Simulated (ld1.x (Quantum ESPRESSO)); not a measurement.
Scattering properties, PAW potential for F (Z = 9)

- Element: fluorine (F)
- Generator: ld1.x (Quantum ESPRESSO) 7.5
- Type: PAW
- Functional: PBE
- Relativity: scalar-relativistic
- Frozen core: [He]
- Valence charge: 7
- Reference configuration: 2s2 2p5
- Partial waves: 2s (bound): rcut 0.45, rcutus 0.55 bohr; 2s channel at -0.2 Ry: rcut 0.45, rcutus 0.55 bohr; 2p (bound): rcut 1.10, rcutus 1.55 bohr; 2p channel at -0.5 Ry: rcut 1.10, rcutus 1.55 bohr; 3d channel at -0.1 Ry: rcut 1.15, rcutus 1.45 bohr; 3d channel at 1.35 Ry: rcut 1.15, rcutus 1.45 bohr
- Local potential: all-electron potential smoothed inside 0.85 bohr (lloc = -1)
- Core correction: Bessel-smoothed model core inside 0.50 bohr
- Augmentation charge: PSQ, inside the norm-conserving radii

The phase is arctan(r·u′/u) with u = r·R(r), unwrapped; energies in Ry, scanned from -4 to 5 Ry. A pole is an energy at which the radial function vanishes at the test radius. The pseudo phase is shifted by a multiple of π to meet the all-electron one at the reference energy, and phase errors are pseudo minus all-electron; the curves can meet again beyond the range given. Levels narrower than the energy grid can be missing from the lists of poles.

Question: For each channel, where are the poles, and over which energies does the pseudopotential scatter like the atom?

Answer:

```json
{"channel": "s", "radius (bohr)": "1.71", "reference energy (Ry)": "-2.20", "poles, all-electron": "-1.47", "poles, pseudo": "-1.47", "unbroken range about the reference energy with phases within 0.05 rad": "the whole range", "phase error 1 Ry above the reference energy (rad)": "+0.000"}
{"channel": "p", "radius (bohr)": "1.71", "reference energy (Ry)": "-0.82", "poles, all-electron": "-0.03", "poles, pseudo": "-0.03", "unbroken range about the reference energy with phases within 0.05 rad": "the whole range", "phase error 1 Ry above the reference energy (rad)": "-0.000"}
{"channel": "d", "radius (bohr)": "1.71", "reference energy (Ry)": "-0.10", "poles, all-electron": "none", "poles, pseudo": "none", "unbroken range about the reference energy with phases within 0.05 rad": "the whole range", "phase error 1 Ry above the reference energy (rad)": "+0.000"}
```

Note: ghost state, extra bound levels that the all-electron valence spectrum of the same l lacks: s at -695.5 eV (d not tested). A true bound ghost makes a file unfit for plane-wave use. Its overlap operator is not positive definite in a basis up to 400 Ry (lowest eigenvalue d -1.47), so the file is unfit for use: the generalised eigenproblem breaks down once the basis is large enough, and its test numbers describe a broken file.

Phases in the p channel:

| E (Ry) | all-electron | pseudo |
| --- | --- | --- |
| -4.00 | 1.254 | 1.254 |
| -3.52 | 1.225 | 1.225 |
| -3.04 | 1.184 | 1.184 |
| -2.56 | 1.123 | 1.123 |
| -2.08 | 1.014 | 1.014 |
| -1.60 | 0.758 | 0.758 |
| -1.12 | -0.133 | -0.133 |
| -0.64 | -1.204 | -1.204 |
| -0.16 | -1.524 | -1.524 |
| 0.32 | -1.660 | -1.660 |
| 0.80 | -1.745 | -1.746 |
| 1.28 | -1.815 | -1.815 |
| 1.76 | -1.883 | -1.884 |
| 2.24 | -1.962 | -1.962 |
| 2.72 | -2.062 | -2.062 |
| 3.20 | -2.205 | -2.205 |
| 3.68 | -2.430 | -2.429 |
| 4.16 | -2.800 | -2.795 |
| 4.64 | -3.316 | -3.307 |

Run time: the calculation behind this took 2.1 s of wall time on one thread (processor not recorded).
